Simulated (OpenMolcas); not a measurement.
## At2+: effect of the active space

```yaml
Program: OpenMolcas 26.06
Method: SS-CASPT2 or its RAS form, IPEA 0.25 Eh, imaginary shift 0.1 Eh
Basis: ANO-R3
Scalar_Hamiltonian: X2C, finite nucleus
Spin-orbit_coupling: RASSI with atomic mean-field integrals over the reference wave functions, term energies averaged over their components
```

A. 3 electrons in 3 orbitals (6p); 2S+1 = 4 odd, 1 root; 2S+1 = 2 odd, 8 roots; closed shells correlated: 5d 6s; CASPT2 step of the order of 6 core-seconds
B. 3 electrons in 9 orbitals (RAS2 6p; RAS3 6d 7s, at most 1 electron); 2S+1 = 4 odd, 1 root; 2S+1 = 2 odd, 8 roots; 2S+1 = 4 even, 18 roots; 2S+1 = 2 even, 54 roots; closed shells correlated: 5d 6s; CASPT2 step roughly 2.4 core-minutes

Energies in cm-1 above 6s2 6p3 4S* 3/2.

```csv
Level,A,B
6s2 6p3 4S* 3/2 [53 %],0.0,0.0
6s2 6p3 2D* 3/2 [57 %],20290,19900
6s2 6p3 2D* 5/2,26780,26350
6s2 6p3 2P* 1/2,36120,37560
6s2 6p3 2P* 3/2 [62 %],55700,56430
```

Between A and B the level of the table that moves most is 6s2 6p3 2P* 1/2, by 1400 cm-1 (lowest in A, highest in B). Moves below CASPT2's spread within the term are not significant.

Term energies are means over components that CASPT2 splits; among the terms shown or strongly mixed into the levels shown the widest spread is 150 cm-1 (6s2 6p3 2D*, A). Over all roots computed the reference weight is 0.79 to 0.92 in B; the roots of lowest weight are the least certain, and an intruder state may touch them. Spin-orbit splittings of 6p shells tend to come out small when the coupling is added on scalar orbitals. With the s shell closed, the reference lacks s² → p² mixing. Levels of configurations outside the active space are missing. The table leaves out levels that lie high or whose names do not pair safely across all columns.

A share in square brackets marks a mixed level and gives the weight of the term that names it, the lowest over the columns. * marks odd parity.
